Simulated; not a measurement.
The same ligand exchange along the group F, Cl, Br.

Computed with an electronic-structure code on PBE0-D4/def2-TZVP structures; ΔE is electronic, products minus reactants. CCSD(T)/CBS adds triple-zeta CCSD(T) − MP2 to the extrapolated MP2 energy (def2 sets, frozen cores). This one scheme is used for every species. DFT in def2-TZVPP. For Br, Ga outer-core shells are correlated without core-valence functions, which leaves a few kJ/mol of doubt a bond. Scalar relativity is left out up to krypton. Each species was taken in one conformer, which may not be the lowest.

```json
{"reaction": "`[CH3][Ga]([F])[F]` + NH₃ → `[NH2][Ga]([F])[F]` + CH₄", "ωB97X-V (kcal/mol)": "-8.4", "RPA@PBE/def2-TZVPP (kcal/mol)": "-8.6", "CCSD/CBS(def2) (kcal/mol)": "-8.2", "CCSD(T)/CBS(def2) (kcal/mol)": "-8.0"}
{"reaction": "`[CH3][Ga]([Cl])[Cl]` + NH₃ → `[NH2][Ga]([Cl])[Cl]` + CH₄", "ωB97X-V (kcal/mol)": "-10.5", "RPA@PBE/def2-TZVPP (kcal/mol)": "-10.2", "CCSD/CBS(def2) (kcal/mol)": "-10.2", "CCSD(T)/CBS(def2) (kcal/mol)": "-10.0"}
{"reaction": "`[CH3][Ga]([Br])[Br]` + NH₃ → `[NH2][Ga]([Br])[Br]` + CH₄", "ωB97X-V (kcal/mol)": "-10.9", "RPA@PBE/def2-TZVPP (kcal/mol)": "-10.6", "CCSD/CBS(def2) (kcal/mol)": "-10.5", "CCSD(T)/CBS(def2) (kcal/mol)": "-10.3"}
```

Largest T1 diagnostic: 0.014, for `[NH2][Ga]([F])[F]`.

Wall times of runs on species here (4 to 7 atoms): PBE0-D4/def2-TZVPP single point (8 runs), 0.25 to 3.8 s each; PBE0-D4/def2-TZVP vibrational analysis (8 runs), 1.7 s to 2.4 min each. They ran on 2 to 4 threads of AMD EPYC 7R13 or Arm Neoverse V1 (where recorded). Some hosts were shared, and the program was a development build.
